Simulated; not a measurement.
Minus the highest occupied eigenvalue as an estimate of the ionisation energy, Tm40+ to Tm59+. The LB94 potential has the -1/r tail that LDA and GGA lack but no energy functional. Calculated with a radial shooting solver on a logarithmic mesh with Libxc functionals: non-relativistic Kohn-Sham, LB94 model potential, spin-polarised, spherical densities, point nucleus; open shells are filled with parallel spins first (spin-orbit coupling, left out, can overturn this in heavy ions); relativity is left out, which matters for an element this heavy.

Tm40+: configuration [Ar] 3d10 4s1; HOMO 4s up; -e(HOMO) (eV) 1860.7; <r> (bohr) 0.455; IE, NIST (eV) 1945; kind semi-emp.
Tm41+: configuration [Ar] 3d10; HOMO 3d; -e(HOMO) (eV) 3296.7; <r> (bohr) 0.195; IE, NIST (eV) 3298; kind theory
Tm42+: configuration [Ar] 3d9; HOMO 3d down; -e(HOMO) (eV) 3410.9; <r> (bohr) 0.194; IE, NIST (eV) 3409; kind theory
Tm43+: configuration [Ar] 3d8; HOMO 3d down; -e(HOMO) (eV) 3526.3; <r> (bohr) 0.192; IE, NIST (eV) 3528; kind theory
Tm44+: configuration [Ar] 3d7; HOMO 3d down; -e(HOMO) (eV) 3642.9; <r> (bohr) 0.190; IE, NIST (eV) 3653; kind theory
Tm45+: configuration [Ar] 3d6; HOMO 3d down; -e(HOMO) (eV) 3760.4; <r> (bohr) 0.189; IE, NIST (eV) 3775; kind theory
Tm46+: configuration [Ar] 3d5; HOMO 3d up; -e(HOMO) (eV) 3904.6; <r> (bohr) 0.187; IE, NIST (eV) 3895; kind theory
Tm47+: configuration [Ar] 3d4; HOMO 3d up; -e(HOMO) (eV) 4026.6; <r> (bohr) 0.186; IE, NIST (eV) 4075; kind theory
Tm48+: configuration [Ar] 3d3; HOMO 3d up; -e(HOMO) (eV) 4149.7; <r> (bohr) 0.184; IE, NIST (eV) 4199; kind theory
Tm49+: configuration [Ar] 3d2; HOMO 3d up; -e(HOMO) (eV) 4273.9; <r> (bohr) 0.183; IE, NIST (eV) 4335; kind theory
Tm50+: configuration [Ar] 3d1; HOMO 3d up; -e(HOMO) (eV) 4399.1; <r> (bohr) 0.181; IE, NIST (eV) 4461; kind theory
Tm51+: configuration [Ar]; HOMO 3p; -e(HOMO) (eV) 4744.1; <r> (bohr) 0.209; IE, NIST (eV) 4812; kind theory
Tm52+: configuration [Ne] 3s2 3p5; HOMO 3p down; -e(HOMO) (eV) 4853.6; <r> (bohr) 0.208; IE, NIST (eV) 4922; kind theory
Tm53+: configuration [Ne] 3s2 3p4; HOMO 3p down; -e(HOMO) (eV) 4963.5; <r> (bohr) 0.206; IE, NIST (eV) 5044; kind theory
Tm54+: configuration [Ne] 3s2 3p3; HOMO 3p up; -e(HOMO) (eV) 5091.8; <r> (bohr) 0.206; IE, NIST (eV) 5157; kind theory
Tm55+: configuration [Ne] 3s2 3p2; HOMO 3p up; -e(HOMO) (eV) 5203.9; <r> (bohr) 0.204; IE, NIST (eV) 5527; kind theory
Tm56+: configuration [Ne] 3s2 3p1; HOMO 3p up; -e(HOMO) (eV) 5316.3; <r> (bohr) 0.203; IE, NIST (eV) 5656; kind theory
Tm57+: configuration [Ne] 3s2; HOMO 3s; -e(HOMO) (eV) 5545.8; <r> (bohr) 0.214; IE, NIST (eV) 5901; kind theory
Tm58+: configuration [Ne] 3s1; HOMO 3s up; -e(HOMO) (eV) 5658.5; <r> (bohr) 0.214; IE, NIST (eV) 6023; kind theory
Tm59+: configuration [Ne]; HOMO 2p; -e(HOMO) (eV) 13184.9; <r> (bohr) 0.0774; IE, NIST (eV) 13347; kind theory

Reference values: NIST Atomic Spectra Database (exp. = measured, semi-emp. = semi-empirical, theory = theoretical value adopted there). Relativity is left out here, which matters for elements this heavy. Open shells are spherical and high-spin; term and fine-structure splittings are not resolved. For the highly charged ions the gap to NIST does not measure LB94 alone. Relativity, which these runs lack, binds the s electron of Tm58+ more strongly by about 310 eV (Dirac minus Schroedinger energy of a one-electron ion with the same level; inner penetration adds to it), while NIST minus -e(HOMO) is 364.48 eV. Steps in the NIST column where removal passes from j = l + 1/2 to j = l - 1/2 have no counterpart in these runs.

Cost: 20 timed runs behind this took 0.05 to 0.11 s of wall time each (median 0.09 s), on one thread (processor not recorded).
